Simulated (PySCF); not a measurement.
The calculation used delta-SCF UKS SCAN, pcX-2 on the ionised atom, pcseg-1 elsewhere, spin-free X2C (PySCF). Geometries: PBE0-D3(BJ)/def2-SVP; isolated species, one conformer each. Values against the vacuum level.

Question: Rank by computed C 1s binding energy, lowest first.
A. C6 in `[CH2:1]=[CH:2][CH2:3][C:4]#[C:5][CH2:6][C:7]#[C:8][GeH3:9]`
B. C6 in `[CH3:1][CH:2]([CH3:3])[SiH2:4][c:5]1[cH:6][cH:7][cH:8][s:9]1`
C. C4 in `[BH3-:1][N+:2]([CH2:3][CH3:4])([CH2:5][CH3:6])[CH2:7][CH3:8]`
D. C2 in `[CH2:1]=[CH:2][CH+:3][CH2:4][Cl:5]`
E. C2 in `[O-:1][CH:2]1[CH2:3][CH2:4]1`

Answer: E (285.83 eV), B (290.16 eV), C (290.78 eV), A (292.17 eV), D (296.99 eV).

From the lowest up, the atoms are bonded to: O, 2 C and H in a species of charge -1 (285.83); 2 C (aromatic in the SMILES) and H (290.16); C and 3 H (290.78); 2 C and 2 H (292.17); C (double bond), C and H in a species of charge +1 (296.99).

The basis sets have no added diffuse functions, a weakness for anions.

Run times: 5 timed runs behind this (inputs of 9 to 26 atoms) took 8.8 s to 7 min of wall time each (median 93 s), on one thread of various AMD EPYC and Arm Neoverse processors (where recorded). Some hosts were shared, so the times are rough.
